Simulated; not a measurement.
`[CH3][Sn]([OH])([OH])[OH]` and `[CH3][SnH]([OH])[OH]` differ in one atom or group.

PBE0-D4/def2-TZVP geometries, multiplicity 1. Each molecule was computed in one conformer, which needn't be the lowest.

Elements past krypton have def2 core potentials.

```csv
property,`[CH3][Sn]([OH])([OH])[OH]`
LUMO energy (PBE/def2-TZVPP) / eV,-1.71
HOMO energy (B3LYP/def2-TZVPP) / eV,-8.12
"ideal-gas entropy at 298 K and 1 bar (rigid rotor, harmonic PBE0-D4/def2-TZVP) / J/(mol·K)",393
HOMO–LUMO gap (B3LYP/def2-TZVPP) / eV,7.00
LUMO energy (PBE0/def2-TZVPP) / eV,-0.75
HOMO energy (PBE0/def2-TZVPP) / eV,-8.38
```

(1) What does the change do to each property? (Best estimate.)

Results:

(1) Computed: 
```tsv
property	`[CH3][SnH]([OH])[OH]`	shift
LUMO energy (PBE/def2-TZVPP) / eV	-1.11	0.60
HOMO energy (B3LYP/def2-TZVPP) / eV	-7.96	0.16
ideal-gas entropy at 298 K and 1 bar (rigid rotor, harmonic PBE0-D4/def2-TZVP) / J/(mol·K)	366	-27
HOMO–LUMO gap (B3LYP/def2-TZVPP) / eV	7.44	0.44
LUMO energy (PBE0/def2-TZVPP) / eV	-0.16	0.59
HOMO energy (PBE0/def2-TZVPP) / eV	-8.21	0.17
```

With PBE0 the HOMO rises by 0.17 eV and the LUMO rises by 0.59 eV, so the gap widens by about 0.42 eV. PBE moves the HOMO by 0.18 eV and ωB97M-V by 0.17 eV. The zero-point energy changes by -17.1 kJ/mol with -3 modes. Modes under 60 cm⁻¹, often nearly free rotors, make the harmonic entropy too high.

B3LYP here is the variant with VWN-RPA as its local correlation; programs differ in this.

Positive LUMOs are unbound, so they and the gaps depend on the basis.

Wall-clock times of runs on species here (10 to 11 atoms): PBE0-D4/def2-TZVPP single point (2 runs), 2.2 to 12 s each; B97M-V/def2-TZVPP single point (2 runs), 7.5 to 19 s each; wB97M-V/def2-TZVPP single point (2 runs), 8.5 to 34 s each; PBE0-D4/def2-TZVP relaxation (2 runs), 83 s to 1.7 min each; PBE0-D4/def2-TZVP vibrational analysis (2 runs), 1.7 to 6.7 min each. They ran on 4 threads of Intel Xeon at 2.5 GHz (where recorded). Some hosts were shared, so the times are rough. The program was a development build.
